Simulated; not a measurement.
The structure below was handed to an optimiser as a first guess. C4H7F (intended: SMILES C/C=C(/C)F), force-field geometry of the drawing.

```xyz
12

C      1.9234     0.1280     0.0579
C      0.5312    -0.3393    -0.2391
C     -0.5423     0.3172     0.2242
C     -1.9251    -0.1689    -0.0857
F     -0.3889     1.4361     0.9839
H      2.0741     1.1521    -0.3443
H      2.0968     0.1312     1.1548
H      2.6573    -0.5552    -0.4185
H      0.4002    -1.2321    -0.8451
H     -2.6756     0.5018     0.3824
H     -2.0642    -1.1956     0.3139
H     -2.0870    -0.1753    -1.1844
```
Charge 0, spin multiplicity 1.

### Question
What does the optimisation end at, by PBE0-D3(BJ)/def2-TZVP, restricted as run?

### Answer
After 7 energy evaluations the energy has fallen by 15.54 kJ/mol and the intended bonds are there. The end point (Cs): saddle of order 2, 214i, 137i cm⁻¹. The lowest imaginary mode moves mainly H11, H12, H10. The symmetry of the start probably held the run here.
Followed downhill from there, the structure relaxes by a further 14.96 kJ/mol and now the bonds are those of the previous point (now against before: another conformation, C–C–C–H torsions 0/121° against 0/60/180°). The end point (Cs): minimum.

Final geometry:
```xyz
12

C      1.9476     0.1145     0.1192
C      0.5630    -0.4172    -0.0102
C     -0.5445     0.3085     0.0053
C     -1.9470    -0.1489    -0.1175
F     -0.4649     1.6508     0.1480
H      1.9487     1.1983     0.2311
H      2.4548    -0.3192     0.9864
H      2.5487    -0.1391    -0.7593
H      0.4308    -1.4872    -0.1283
H     -2.5218     0.1350     0.7686
H     -1.9875    -1.2314    -0.2317
H     -2.4276     0.3162    -0.9829
```

Bonds are judged by distance (1.2 times the sum of covalent radii, 1.32 for bridging hydrogen, 1.5 where pieces are held stiffly; atoms across a flat four-ring of two O, N, S or halogen bridges, and doubly bridged s-block atoms, are not joined).
